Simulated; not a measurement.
U5+, configuration [Rn] 5f1. All-electron calculation, non-relativistic Kohn-Sham, PBE, spin-polarised, spherical densities, point nucleus; open shells are filled with parallel spins first (spin-orbit coupling, left out, can overturn this in heavy ions); relativity is left out, which matters for an element this heavy. Program: a radial shooting solver on a logarithmic mesh with Libxc functionals.

Radial electron density D(r) = 4 pi r^2 rho(r):

r (bohr)   D(r) (e/bohr)    spin D(r)
0.0009786          5.650    -8.22e-07
0.001316           9.599  -0.00000140
0.001755           15.75  -0.00000230
0.002359           25.48  -0.00000373
0.003147           39.23  -0.00000580
0.004231           58.15  -0.00000879
0.005643           80.00   -0.0000127
0.007587           102.0   -0.0000181
0.01012            116.4   -0.0000267
0.0136             118.8   -0.0000453
0.01815            112.5   -0.0000904
0.0244             113.5    -0.000203
0.03254            136.1    -0.000430
0.04375            166.2    -0.000720
0.05835            166.8   -0.0000233
0.07845            147.1      0.00739
0.1046             156.5       0.0380
0.1407             161.9        0.119
0.1876             119.6        0.229
0.2522             113.3        0.254
0.3364             117.9        0.100
0.4523             63.90      0.00345
0.6033             38.66        0.338
0.8111             33.14        0.903
1.082              16.70        0.997
1.454              9.708        0.589
1.94               5.564        0.176
2.608              1.294       0.0181
3.479             0.1030     0.000260
4.677           0.001762   -0.0000128

D(r) has 4 maxima, at r = 0.0124, 0.0505, 0.127, 0.303 bohr, and minima at 0.0210, 0.0836, 0.222 bohr, inside which lie 1.91, 11.38, 30.87 electrons.

Time and hardware: the calculation behind this took 0.27 s of wall time on one thread (processor not recorded).
